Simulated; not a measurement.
Db5+, 100 electrons, occupied as [Rn] 5f14.

All-electron calculation, scalar-relativistic Kohn-Sham, LB94 model potential, spin-polarised, spherical densities, finite nucleus; Fermi nuclear charge, rms radius 5.96 fm (estimated from 0.836 A^(1/3) + 0.57 fm). Program: a radial shooting solver on a logarithmic mesh with Libxc functionals.

Energy parts (eV):
| part | energy |
|---|---|
| kinetic | 1354338.52 |
| electron-nucleus | -2796906.99 |
| Hartree | 385584.42 |
(The LB94 potential has no energy functional, so no total or exchange-correlation energy is given.)

Orbitals (lengths in bohr, moments of r in powers of bohr; <r^-3> diverges for s and p1/2; r(90%) holds 90 % of the orbital's charge):
orbital,occ.,eigenvalue (eV),<r^2>,<r^-3>,r(90%),<1/r>
1s,2,-162173.6,0.0001750,-,0.0208,159.9
2s,2,-32081.65,0.002566,-,0.0729,37.78
2p,6,-25159.03,0.002506,85860,0.0741,28.77
3s,2,-8485.164,0.01655,-,0.177,13.67
3p,6,-6619.134,0.01894,21960,0.191,11.21
3d,10,-5323.855,0.01601,2113,0.181,10.21
4s,2,-2374.446,0.07464,-,0.367,5.984
4p,6,-1770.615,0.09111,6147,0.408,5.034
4d,10,-1277.542,0.09813,553.7,0.430,4.533
4f,14,-795.0255,0.09058,129.6,0.427,4.194
5s,2,-615.9944,0.2951,-,0.724,2.823
5p,6,-417.5491,0.3890,1673,0.835,2.351
5d,10,-244.5639,0.5158,127.9,0.976,1.984
5f,14,-86.6823,0.9273,18.39,1.37,1.479
6s,2,-147.5704,1.343,-,1.55,1.225
6p,6,-98.8064,2.081,290.0,1.95,0.9507

The highest occupied level is 5f at -86.682 eV. Summed over all electrons, <r^2> = 39.51 bohr^2, which gives a Langevin (diamagnetic) susceptibility term of -31.3 x 10^-6 cm^3/mol. The density falls to 0.001 e/bohr^3 at r = 2.89 bohr. The electron density at the nucleus is 2.142e+07 e/bohr^3 (large components only).

Timing: the calculation behind this took 0.47 s on one thread (processor not recorded).
